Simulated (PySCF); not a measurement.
Telling isomers of C₇H₁₁N apart by NMR

PySCF 2.14 calculation with shieldings: GIAO PBE0/pcSseg-1 and GFN2-xTB geometry; a single conformation, no solvent model, non-relativistic Hamiltonian, equivalent nuclei averaged.

δ = σ(ref) − σ, references computed at the same level: TMS for 1H (σ = 31.72 ppm) and 13C (σ = 186.93 ppm). Where no couplings were computed, multiplicities follow the n + 1 count of equivalent neighbours, and m marks all less simple cases (inequivalent or close neighbours, rings, F or P nearby). Shifts are as computed. Against solution values, carbons near 30 ppm lie about +3 ppm off and those near 130 ppm about +5 ppm. Of 1211 compounds with measured shifts, 218 miss one by over three times the rms of a fit or turn the order of signals round; such compounds aren't used in these exercises.

(1) Tabulate the signals of `C=CN1C=C(C)CC1`, `C=C(C)/C=N\C(=C)C` and their relative energies.

(2) What is the quickest way to tell C=CN1C=C(C)CC1 from C=C(C)/C=N\C(=C)C?

Results:

(1) 
```json
{"SMILES": "C=CN1C=C(C)CC1", "carbon types": "1×C 2×CH 3×CH2 1×CH3", "δC": "138.4, 136.0, 114.9, 80.8, 47.5, 37.3, 16.5", "δH": "6.45 (m, 1H), 5.83 (s, 1H), 3.73 (m, 1H), 3.52 (m, 2H), 3.47 (m, 1H), 2.71 (m, 2H), 1.83 (s, 3H)", "E rel. (kcal/mol)": "0.0"}
{"SMILES": "C=C(C)/C=N\\C(=C)C", "carbon types": "2×C 1×CH 2×CH2 2×CH3", "δC": "159.2, 158.1, 150.2, 135.7, 92.1, 25.7, 23.5", "δH": "7.66 (s, 1H), 5.88 (br s, 1H), 5.66 (br s, 1H), 4.02 (br s, 1H), 3.79 (br s, 1H), 2.09 (s, 3H), 2.04 (s, 3H)", "E rel. (kcal/mol)": "17.0"}
```

Energies are electronic energies at PBE0/pcSseg-1 on these geometries, without zero-point or thermal terms, each for the one conformer computed, which needn't be the lowest.

(2) Both give the same number of carbon signals, but DEPT or the intensities differ. The first has an allylic sp3 CH2 at 37.3 ppm, the second a terminal =CH2 carbon at 135.7 ppm. Their most deshielded carbons lie at 138.4 and 159.2 ppm. In the proton spectra the most deshielded non-exchanging signals are 6.45 (m, 1H) and 7.66 (s, 1H).

Timing: of two timed runs behind this (PBE0/pcSseg-1 NMR shielding; inputs of 19 atoms), the shorter needed 33 s of wall time and the longer 65 s, on one thread of Arm Neoverse N1 (where recorded). Some hosts were shared with other jobs, which can slow a run.
